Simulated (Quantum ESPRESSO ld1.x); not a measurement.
The numbers below are computed, except where a source is named.
The run below uses ld1.x (Quantum ESPRESSO 7.5).

```
 &input
    zed=14.0,
    iswitch=1,
    rel=0,
    lsd=1,
    dft='PW',
    config='[He] 2s2 2p4 3s0 3p0',
    verbosity='high',
    prefix='ld1',
    max_out_wfc=37,
    file_charge='ld1.rho',
 /
```

Output (excerpt):

```
     Program LD1 v.7.5 starts

     --------------------------- All-electron run ----------------------------

     atomic number is 14.00
     dft =PW   lsd =1 sic =0 latt =0  beta=0.20 tr2=1.0E-14
     Exchange-correlation= PW
                           (   1   4   0   0   0   0   0)
     mesh =1781 r(mesh) =  99.57814 a.u. xmin = -7.00 dx = 0.00800
     1 Ry =  13.60569312 eV

     n l     nl                  e(Ry)          e(Ha)          e(eV)
     1 0     1S 1( 1.00)    -142.302371671     -71.151185836  -1936.1223996
     2 0     2S 1( 1.00)     -20.021949846     -10.010974923   -272.4125053
     2 1     2P 1( 3.00)     -17.181137012      -8.590568506   -233.7612777
     3 0     3S 1( 0.00)      -6.442980492      -3.221490246    -87.6612154
     3 1     3P 1( 0.00)      -5.689662744      -2.844831372    -77.4118053
     1 0     1S 2( 1.00)    -141.986005210     -70.993002605  -1931.8180147
     2 0     2S 2( 1.00)     -19.498672540      -9.749336270   -265.2929549
     2 1     2P 2( 1.00)     -16.585204714      -8.292602357   -225.6532057
     3 0     3S 2( 0.00)      -6.346227403      -3.173113702    -86.3448225
     3 1     3P 2( 0.00)      -5.589224877      -2.794612438    -76.0452785

     final scf error:  3.1E-15 reached in  14 iterations

     Etot =    -541.410292 Ry,    -270.705146 Ha,   -7366.262284 eV
     Total magnetization:    2.00 Bohr mag.

     Ekin =     540.433017 Ry,     270.216509 Ha,    7352.965785 eV
     Encl =   -1209.894689 Ry,    -604.947345 Ha,  -16461.455855 eV
     Eh   =     159.694688 Ry,      79.847344 Ha,    2172.756918 eV
     Exc  =     -31.643308 Ry,     -15.821654 Ha,    -430.529131 eV

     normalization and overlap integrals

     s(1S/1S) =  1.000000  <r> =   0.1119  <r2> =    0.0168  r(max) =   0.0732
     s(2S/2S) =  1.000000  <r> =   0.5338  <r2> =    0.3366  r(max) =   0.4391
     s(2P/2P) =  1.000000  <r> =   0.4828  <r2> =    0.2874  r(max) =   0.3653
     s(3S/3S) =  1.000000  <r> =   1.4460  <r2> =    2.3796  r(max) =   1.3244
     s(3P/3P) =  1.000000  <r> =   1.4762  <r2> =    2.5121  r(max) =   1.3457
     s(1S/1S) =  1.000000  <r> =   0.1117  <r2> =    0.0168  r(max) =   0.0732
     s(2S/2S) =  1.000000  <r> =   0.5389  <r2> =    0.3434  r(max) =   0.4426
     s(2P/2P) =  1.000000  <r> =   0.4899  <r2> =    0.2966  r(max) =   0.3682
     s(3S/3S) =  1.000000  <r> =   1.4644  <r2> =    2.4403  r(max) =   1.3457
     s(3P/3P) =  1.000000  <r> =   1.5006  <r2> =    2.5956  r(max) =   1.3674

     ------------------------ End of All-electron run ------------------------
```

Run on one thread of a shared host, so times are rough (Intel(R) Xeon(R) Processor @ 2.60GHz): 0.56 s of CPU time, 0.58 s wall, 14 iterations on 1781 mesh points.
